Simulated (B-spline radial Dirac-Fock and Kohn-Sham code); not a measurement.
**Total and shell-resolved photoionisation of Lr³⁺**

System: Lr³⁺ in the configuration 1s2 2s2 2p6 3s2 3p6 3d10 4s2 4p6 4d10 4f14 5s2 5p6 5d10 5f14 6s2 6p6.

Method: Dirac-Hartree-Slater photoionisation with all multipoles and Dirac-Fock thresholds. Computed with a radial B-spline solver.

Computed thresholds (eV): K 152989.4, L1 30124.3, L2 29135.0, L3 22390.1, M1 7966.8, M2 7513.7, M3 5902.4, M4 5210.5, M5 4911.6, N1 2217.2, N2 2004.8, N3 1558.1, N4 1227.2, N5 1149.3, N6 712.2, N7 690.8, O1 551.8, O2 461.3, O3 345.0, O4 211.7, O5 194.4, O6 44.19, O7 41.62, P1 106.7, P2 76.61, P3 56.70.

```
photon energy (eV)  total (b)  K (%)  L (%)  M (%)  N (%)  O (%)  P (%)
               312     597300      –      –      –      –   82.5   17.5
               800  3.601e+06      –      –      –   78.7   20.5    0.8
              1000  3.439e+06      –      –      –   83.0   16.4    0.6
              1110  2.835e+06      –      –      –   82.2   17.2    0.6
              2000  1.155e+06      –      –      –   84.1   15.3    0.6
              4000     252100      –      –      –   82.3   16.7    1.0
              4060     243400      –      –      –   82.3   16.8    1.0
              6120     326100      –      –   71.8   22.8    5.0    0.4
            9251.7     127200      –      –   73.7   21.0    4.9    0.4
             14600      40440      –      –   73.6   20.8    5.1    0.5
             17000      27500      –      –   73.5   20.8    5.2    0.6
           22162.9      13940      –      –   73.5   20.7    5.2    0.7
             30000      20390      –   68.8   22.9    6.4    1.7    0.2
             56200       4788      –   74.1   18.9    5.3    1.4    0.2
             82100       1782      –   74.4   18.7    5.2    1.4    0.2
            150000      364.5      –   74.6   18.5    5.2    1.4    0.2
```
